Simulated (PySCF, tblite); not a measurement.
Species: C4H13FSSi2.
Geometry (GFN2-xTB, Å), atoms numbered from 1 in this order:
```xyz
21
C4H13FSSi2 angstrom
C      3.878    0.581   -0.269
S      2.105    0.855   -0.578
Si     1.280   -0.653    0.700
F      2.135   -0.620    2.077
C     -0.513   -0.201    1.093
C     -1.339    0.235   -0.120
C     -1.485   -0.916   -1.110
Si    -3.043    0.909    0.423
H      4.170   -0.392   -0.650
H      4.075    0.648    0.795
H      4.411    1.364   -0.798
H      1.582   -1.983    0.196
H     -0.999   -1.052    1.575
H     -0.502    0.605    1.832
H     -0.791    1.038   -0.625
H     -1.970   -1.769   -0.638
H     -0.510   -1.238   -1.475
H     -2.082   -0.615   -1.967
H     -3.757   -0.140    1.156
H     -3.811    1.295   -0.761
H     -2.843    2.065    1.298
```

Computed with PBE0/pcSseg-1 in PySCF (dipole) on a GFN2-xTB geometry, gas phase.

Masses are those of the commonest isotopes; rigid-rotor values at the optimised geometry. The values belong to one conformer with, in the numbering `[CH3:1][S:2][Si@@H:3]([F:4])[CH2:5][C@@H:6]([CH3:7])[SiH3:8]`, C1–S2–Si3–F4 42°, S2–Si3–C5–C6 46°, Si3–C5–C6–C7 64°.

Task: Give the principal moments of inertia and the rotational constants in MHz.

Result: Ia = 243.07, Ib = 926.28, Ic = 1012.62 u·Å²; 505379 MHz·u·Å²/I gives A = 2079, B = 545.6, C = 499.1 MHz.

Task: Classify the top.

Result: A near-prolate asymmetric top: κ = (2 × 545.6 − 2079 − 499.1)/(2079 − 499.1) = -0.94.

Task: What does the inertial defect say?

Result: Not planar: Δ = Ic − Ia − Ib = -156.74 u·Å². For a rigid frame Δ = −2 Σ m c², so Σ m c² = 78.37 u·Å² lies off the ab plane: 23.64 from hydrogen and 54.73 from heavier atoms. The atom farthest from that plane is 2.17 Å away.

Task: Give the other two planar moments, Paa and Pbb, and the rms extents of the mass along the axes.

Result: Paa = Σ m a² = (Ib + Ic − Ia)/2 = 847.91 and Pbb = Σ m b² = (Ia + Ic − Ib)/2 = 164.70 u·Å². With the mass M = 168.03 u, the rms extents √(P/M) along a, b and c are 2.25, 0.99, 0.68 Å.

Task: Which types of transition are allowed, and where do some lines up to J = 2 fall?

Result: The dipole components are |μa| = 0.02 D, |μb| = 0.20 D, |μc| = 0.95 D. Intensities carry the squares of the components, which stand as 0.00 : 0.04 : 1.00 (a : b : c). Some lines, for components of 0.1 D or more:

```json
{"type": "b", "branch": "R", "J(Ka,Kc)": "2(0,2) ← 1(1,1)", "MHz": "555", "lower level (cm⁻¹)": "0.086"}
{"type": "c", "branch": "Q", "J(Ka,Kc)": "2(1,2) ← 2(0,2)", "MHz": "1488", "lower level (cm⁻¹)": "0.105"}
{"type": "c", "branch": "Q", "J(Ka,Kc)": "1(1,1) ← 1(0,1)", "MHz": "1534", "lower level (cm⁻¹)": "0.035"}
{"type": "b", "branch": "Q", "J(Ka,Kc)": "1(1,0) ← 1(0,1)", "MHz": "1580", "lower level (cm⁻¹)": "0.035"}
{"type": "b", "branch": "Q", "J(Ka,Kc)": "2(1,1) ← 2(0,2)", "MHz": "1628", "lower level (cm⁻¹)": "0.105"}
{"type": "b", "branch": "R", "J(Ka,Kc)": "1(1,1) ← 0(0,0)", "MHz": "2578", "lower level (cm⁻¹)": "0.000"}
{"type": "c", "branch": "R", "J(Ka,Kc)": "1(1,0) ← 0(0,0)", "MHz": "2625", "lower level (cm⁻¹)": "0.000"}
{"type": "b", "branch": "R", "J(Ka,Kc)": "2(1,2) ← 1(0,1)", "MHz": "3576", "lower level (cm⁻¹)": "0.035"}
{"type": "c", "branch": "R", "J(Ka,Kc)": "2(1,1) ← 1(0,1)", "MHz": "3716", "lower level (cm⁻¹)": "0.035"}
{"type": "c", "branch": "Q", "J(Ka,Kc)": "2(2,1) ← 2(1,1)", "MHz": "4601", "lower level (cm⁻¹)": "0.159"}
{"type": "b", "branch": "Q", "J(Ka,Kc)": "2(2,0) ← 2(1,1)", "MHz": "4602", "lower level (cm⁻¹)": "0.159"}
{"type": "b", "branch": "Q", "J(Ka,Kc)": "2(2,1) ← 2(1,2)", "MHz": "4740", "lower level (cm⁻¹)": "0.154"}
{"type": "b", "branch": "R", "J(Ka,Kc)": "2(2,1) ← 1(1,0)", "MHz": "6737", "lower level (cm⁻¹)": "0.088"}
{"type": "c", "branch": "R", "J(Ka,Kc)": "2(2,0) ← 1(1,0)", "MHz": "6738", "lower level (cm⁻¹)": "0.088"}
{"type": "c", "branch": "R", "J(Ka,Kc)": "2(2,1) ← 1(1,1)", "MHz": "6783", "lower level (cm⁻¹)": "0.086"}
{"type": "b", "branch": "R", "J(Ka,Kc)": "2(2,0) ← 1(1,1)", "MHz": "6784", "lower level (cm⁻¹)": "0.086"}
```

Task: Estimate the classical rotational partition function at 25 K, 298.15 K and 500 K.

Result: Point group C1, symmetry number σ = 1; q = (√π/σ)·√((kT/h)³/(ABC)), k/h = 20836.6 MHz/K: 28000 at 25 K, 1150000 at 298.15 K, 2500000 at 500 K.

Its GFN2-xTB frequencies are all real (lowest 35 cm⁻¹). No vibrational averaging or centrifugal distortion is included, and the geometry carries the error of its method. A rigid rotor knows nothing of internal rotation, which can split or shift real lines.

Wall times with 21 atoms in the input: PBE0/pcSseg-1 NMR shielding in PySCF, 2 min, on one thread of Intel Xeon at 2.5 GHz. The times give a sense of scale. The hosts were shared with other jobs, which can slow a run.
